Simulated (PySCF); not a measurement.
Ground-state electric properties of a mixed set of molecules.

All values: B3LYP/def2-SVPD (PySCF) at PBE0-D3(BJ)/def2-SVP geometries, gas phase, one conformer each. Core orbitals are frozen in the response; Δα² is half the sum of the squared differences of the principal polarisabilities. Atoms past krypton carry effective core potentials. The calculation is non-relativistic apart from the core potentials, for germanium too.

(1) Rank by mean static polarisability, lowest first.
A. `[C](#C)[Ge@H]1[C@@H](C=C[CH2]1)C=C`
B. `C[Te](C)->[Al]([F])([F])[F]`
C. `N[c-]12->[Hf+]345([Cl])([Cl])([Cl])<-[cH]([cH]->3[cH]->41)[cH]->52`
D. `CC1=CCP(C(F)(F)F)C1`

(2) Rank by dipole moment, lowest first.
A. `N[c-]12->[Hf+]345([Cl])([Cl])([Cl])<-[cH]([cH]->3[cH]->41)[cH]->52` (Hf(C5H4NH2)Cl3)
B. `[CH:1]#[C:2][Ge@@H:3]1[CH2:4][CH:5]=[CH:6][C@H:7]1[CH:8]=[CH2:9]` with C6–C7–C8–C9 -131°
C. Al(TeMe2)F3 (`C[Te](C)->[Al]([F])([F])[F]`)
D. `C1(CP(CC=1)C(F)(F)F)C`

(3) Rank by vertical ionisation energy (ΔSCF), highest first.
A. `N[c-]12->[Hf+]345([Cl])([Cl])([Cl])<-[cH]([cH]->3[cH]->41)[cH]->52`
B. `C#[C][Ge@@H]1[CH2]C=C[C@H]1C=C`
C. `C[Te](C)->[Al]([F])([F])[F]`

Results:

(1) B (12.74 Å³), D (14.26 Å³), A (18.37 Å³), C (21.01 Å³).

(2) B (0.69 D), D (2.87 D), A (5.79 D), C (6.07 D).

(3) C (9.99 eV), B (8.48 eV), A (8.35 eV).

All values together:

```json
{"SMILES": "N[c-]12->[Hf+]345([Cl])([Cl])([Cl])<-[cH]([cH]->3[cH]->41)[cH]->52", "formula": "C5H6Cl3HfN", "μ (D)": "5.79", "HOMO (eV)": "-6.55", "LUMO (eV)": "-1.83", "α (Å³)": "21.01", "Δα (Å³)": "2.54", "electrons": "166", "α per electron (Å³)": "0.127", "ΔSCF removal energy (eV)": "8.35"}
{"SMILES": "CC1=CCP(C(F)(F)F)C1", "formula": "C6H8F3P", "μ (D)": "2.87", "HOMO (eV)": "-6.93", "LUMO (eV)": "-0.12", "α (Å³)": "14.26", "Δα (Å³)": "3.74", "electrons": "86", "α per electron (Å³)": "0.166", "ΔSCF removal energy (eV)": "–"}
{"SMILES": "C[Te](C)->[Al]([F])([F])[F]", "formula": "C2H6AlF3Te", "μ (D)": "6.07", "HOMO (eV)": "-7.79", "LUMO (eV)": "-1.75", "α (Å³)": "12.74", "Δα (Å³)": "1.54", "electrons": "110", "α per electron (Å³)": "0.116", "ΔSCF removal energy (eV)": "9.99"}
{"SMILES": "C#[C][Ge@@H]1[CH2]C=C[C@H]1C=C", "formula": "C8H10Ge", "μ (D)": "0.69", "HOMO (eV)": "-6.69", "LUMO (eV)": "-0.55", "α (Å³)": "18.37", "Δα (Å³)": "6.27", "electrons": "90", "α per electron (Å³)": "0.204", "ΔSCF removal energy (eV)": "8.48"}
```

Conformers: `N[c-]12->[Hf+]345([Cl])([Cl])([Cl])<-[cH]([cH]->3[cH]->41)[cH]->52` (singlet state); `[CH:1]#[C:2][Ge@@H:3]1[CH2:4][CH:5]=[CH:6][C@H:7]1[CH:8]=[CH2:9]` with C6–C7–C8–C9 -131°.

A dash marks a removal energy that wasn't run or isn't settled.

Run times: 4 timed runs behind this (TDDFT B3LYP/def2-SVPD; inputs of 13 to 19 atoms) needed 3.2 to 14 min of wall time each, on one thread of various Arm Neoverse and Intel Xeon processors. The hosts were shared with other jobs, which can slow a run.
